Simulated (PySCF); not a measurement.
A mixed set of molecules.

All values: PBE0/def2-SVPD (PySCF) at GFN2-xTB geometries, gas phase, one conformer each. Core orbitals are frozen in the response; Δα² is half the sum of the squared differences of the principal polarisabilities.

Question: Rank by HOMO–LUMO gap, lowest first.
A. `CCC1=CC=CCC1`
B. `C[C@@H](CF)O[SiH2]O`
C. `C#CC(=C)C(C)(C)C`
D. `C=C[C@@H](F)/C=N\C`
E. `[O-][n+]1ccccc1Cl`
F. `CC1=CC=CC1(C)C`

Answer: E (5.20 eV), A (5.38 eV), F (5.62 eV), C (6.30 eV), D (6.48 eV), B (8.95 eV).

Question: Rank by polarisability anisotropy Δα, lowest first.
A. `[CH3:1][CH2:2][C:3]#[C:4]/[CH:5]=[CH:6]/[CH2:7][CH3:8]` with C5–C6–C7–C8 119°
B. `[F:1][CH2:2][C@H:3]1[CH:4]=[N:5][CH2:6][CH2:7]1` with F1–C2–C3–C4 177°
C. `[CH2:1]=[CH:2][C@@H:3]([F:4])/[CH:5]=[N:6]\[CH3:7]` with C1–C2–C3–F4 -14°, C2–C3–C5–N6 78°
D. `[CH3:1][CH2:2][C:3]1=[CH:4][CH:5]=[CH:6][CH2:7][CH2:8]1` with C1–C2–C3–C4 -111°, C3–C4–C5–C6 15°, C5–C6–C7–C8 -32°, C6–C7–C8–C3 46°, C2–C3–C8–C7 150°
E. 2-chloropyridine-N-oxide, `[O-][N+]1=CC=CC=C1Cl`
F. 1,5,5-trimethylcyclopentadiene (`CC1=CC=CC1(C)C`)

Answer: B (2.76 Å³), F (3.89 Å³), C (5.09 Å³), D (5.76 Å³), E (8.48 Å³), A (12.00 Å³).

Question: Rank by HOMO energy, lowest first.
A. `C=CC(=C=CC)CC`
B. `CN[SiH2]N([SiH3])[SiH3]`
C. `FC[C@H]1C=NCC1`
D. `C=C[C@@H](F)/C=N\C`
E. `[O-][n+]1ccccc1Cl`
F. `CCC1=CC=CCC1`

Answer: C (-7.60 eV), D (-7.06 eV), B (-6.83 eV), E (-6.71 eV), A (-6.46 eV), F (-5.95 eV).

All values together:

```tsv
SMILES	formula	μ (D)	HOMO (eV)	LUMO (eV)	α (Å³)	Δα (Å³)	electrons	α per electron (Å³)
CC1=CC=CC1(C)C	C8H12	0.63	-6.01	-0.39	13.49	3.89	60	0.225
CCC#C/C=C/CC	C8H12	0.37	-6.40	-0.41	15.57	12.00	60	0.259
CN[SiH2]N([SiH3])[SiH3]	CH12N2Si3	1.27	-6.83	-0.02	15.59	3.66	74	0.211
FC[C@H]1C=NCC1	C5H8FN	0.38	-7.60	-0.30	9.41	2.76	54	0.174
C[C@@H](CF)O[SiH2]O	C3H9FO2Si	2.71	-8.41	0.54	10.35	1.94	66	0.157
C=CC[P@@](C)(P)=S	C4H10P2S	4.05	-6.33	-0.81	18.62	6.00	80	0.233
CCC1=CC=CCC1	C8H12	0.66	-5.95	-0.57	13.86	5.76	60	0.231
C=C[C@@H](F)/C=N\C	C5H8FN	2.13	-7.06	-0.58	10.41	5.09	54	0.193
[O-][n+]1ccccc1Cl	C5H4ClNO	4.67	-6.71	-1.51	12.62	8.48	66	0.191
C=CC(=C=CC)CC	C8H12	0.66	-6.46	-0.58	15.76	11.53	60	0.263
C#CC(=C)C(C)(C)C	C8H12	0.50	-7.00	-0.70	14.05	4.95	60	0.234
C#C/C=C/CCCC	C8H12	1.31	-6.79	-0.67	15.09	10.99	60	0.252
```

Conformers: `[CH3:1][CH2:2][C:3]#[C:4]/[CH:5]=[CH:6]/[CH2:7][CH3:8]` with C5–C6–C7–C8 119°; `[CH3:1][NH:2][SiH2:3][N:4]([SiH3:5])[SiH3:6]` with C1–N2–Si3–N4 177°, N2–Si3–N4–Si5 -63°; `[F:1][CH2:2][C@H:3]1[CH:4]=[N:5][CH2:6][CH2:7]1` with F1–C2–C3–C4 177°; `[CH3:1][C@@H:2]([CH2:3][F:4])[O:5][SiH2:6][OH:7]` with C1–C2–C3–F4 -165°, C1–C2–O5–Si6 167°, C2–O5–Si6–O7 72°, O5–Si6–O7–H -62°; `[CH2:1]=[CH:2][CH2:3][P@@:4]([CH3:5])([PH2:6])=[S:7]` with C1–C2–C3–P4 104°, C2–C3–P4–C5 -66°, C3–P4–P6–H 73° and 165°; `[CH3:1][CH2:2][C:3]1=[CH:4][CH:5]=[CH:6][CH2:7][CH2:8]1` with C1–C2–C3–C4 -111°, C3–C4–C5–C6 15°, C5–C6–C7–C8 -32°, C6–C7–C8–C3 46°, C2–C3–C8–C7 150°; `[CH2:1]=[CH:2][C@@H:3]([F:4])/[CH:5]=[N:6]\[CH3:7]` with C1–C2–C3–F4 -14°, C2–C3–C5–N6 78°; `[CH2:1]=[CH:2][C:3](=[C:4]=[CH:5][CH3:6])[CH2:7][CH3:8]` with C1–C2–C3–C4 178°, C2–C3–C7–C8 -80°; `[CH:1]#[C:2]/[CH:3]=[CH:4]/[CH2:5][CH2:6][CH2:7][CH3:8]` with C3–C4–C5–C6 118°, C4–C5–C6–C7 179°, C5–C6–C7–C8 180°.

Q: How closely does the mean polarisability follow the number of electrons in this set?

A: The correlation coefficient is 0.63; α per electron runs from 0.157 to 0.263 Å³.

Timing: 12 timed runs behind this (TDDFT PBE0/def2-SVPD; inputs of 12 to 20 atoms) took 27 to 88 s of wall time each (median 46 s), on one thread of various AMD EPYC, Arm Neoverse and Intel Xeon processors (where recorded). Some hosts were shared with other jobs.
